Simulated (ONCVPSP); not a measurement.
Building the ONCV potential for Tl (Z = 81) (PBEsol, scalar-relativistic).

Tl (Z = 81), optimised norm-conserving Vanderbilt (ONCV), made with ONCVPSP 4.0.1 (PBEsol, scalar-relativistic). Core [Xe] 4f14 5d10, reference 6s2 (charge +1). Waves: 6s: rc 1.40 bohr, ncon 4, nbas 8, qcut 4.4 1/bohr, local; p scattering state at 0.23 Ha: rc 1.40 bohr, ncon 4, nbas 7, qcut 7 1/bohr, 1 projector. Local part: the s channel. Core correction: Teter function, fcfact 2.25, rcfact 1.4.

Is a potential produced?

No. ONCVPSP 4.0.1 stopped with "optimize: ERROR ps0norm > uunorm, code will stop": the continuity conditions at rc already need more norm inside rc than the all-electron wave has, so norm conservation cannot be met. It happened in the s channel.

Cost: the ONCVPSP run behind this lasted 0.35 s of wall time on one thread (processor not recorded).
